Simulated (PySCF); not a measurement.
Molfile (atoms numbered from 1):
```
CH7Ge2NSi
     RDKit          3D

 12 11  0  0  0  0  0  0  0  0999 V2000
    1.6692    2.6847    0.2717 N   0  0  0  0  0  0  0  0  0  0  0  0
    1.7680    1.5325    0.1803 C   0  0  0  0  0  0  0  0  0  0  0  0
    1.8178   -0.3913    0.0155 Ge  0  0  0  0  0  4  0  0  0  0  0  0
   -0.4033   -1.0372   -0.7161 Ge  0  0  0  0  0  4  0  0  0  0  0  0
   -1.9835    0.3410    0.4164 Si  0  0  0  0  0  4  0  0  0  0  0  0
    2.1639   -0.9122    1.4180 H   0  0  0  0  0  0  0  0  0  0  0  0
    2.9520   -0.7072   -0.9694 H   0  0  0  0  0  0  0  0  0  0  0  0
   -0.4769   -0.8560   -2.2432 H   0  0  0  0  0  0  0  0  0  0  0  0
   -0.5904   -2.5311   -0.3894 H   0  0  0  0  0  0  0  0  0  0  0  0
   -1.7601    1.7602    0.0168 H   0  0  0  0  0  0  0  0  0  0  0  0
   -1.7818    0.1917    1.8886 H   0  0  0  0  0  0  0  0  0  0  0  0
   -3.3725   -0.0763    0.0588 H   0  0  0  0  0  0  0  0  0  0  0  0
  1  2  3  0
  2  3  1  0
  3  4  1  0
  4  5  1  0
  3  6  1  0
  3  7  1  0
  4  8  1  0
  4  9  1  0
  5 10  1  0
  5 11  1  0
  5 12  1  0
M  END
```

Geometry: PBE0-D3(BJ)/def2-SVP; GIAO absolute shieldings from PySCF 2.14, gas phase, non-relativistic, averaged over equivalent atoms.

At PBE0/pcSseg-1 (175 basis functions, 30 s wall time on 1 thread of an x86-64 server CPU, shared host):
| atoms | σ (ppm) |
| --- | --- |
| N1 | -109.9 |
| C2 | 61.8 |
| Ge3 | 1599.9 |
| Ge4 | 1681.7 |
| Si5 | 451.5 |
| H6/H7 | 26.86 |
| H10/H11/H12 | 27.34 |
| H8/H9 | 27.65 |

Problem. What do these become at CAM-B3LYP/pcSseg-2?

Solution. 
```json
{"atoms": "N1", "σ at CAM-B3LYP/pcSseg-2": "-108.2", "change": "+1.7"}
{"atoms": "C2", "σ at CAM-B3LYP/pcSseg-2": "53.0", "change": "-8.8"}
{"atoms": "Ge3", "σ at CAM-B3LYP/pcSseg-2": "1584.8", "change": "-15.1"}
{"atoms": "Ge4", "σ at CAM-B3LYP/pcSseg-2": "1656.6", "change": "-25.1"}
{"atoms": "Si5", "σ at CAM-B3LYP/pcSseg-2": "430.6", "change": "-20.9"}
{"atoms": "H6/H7", "σ at CAM-B3LYP/pcSseg-2": "26.97", "change": "+0.11"}
{"atoms": "H10/H11/H12", "σ at CAM-B3LYP/pcSseg-2": "27.45", "change": "+0.11"}
{"atoms": "H8/H9", "σ at CAM-B3LYP/pcSseg-2": "27.73", "change": "+0.08"}
```

The largest change is at Ge4 (germanium bonded to Ge, Si, 2 H). Cost: 339 basis functions, 98 s wall time on 1 thread of an x86-64 server CPU, shared host.

Relativistic effects, spin–orbit coupling among them, are left out; they matter for Ge and for the light atoms bonded to it.
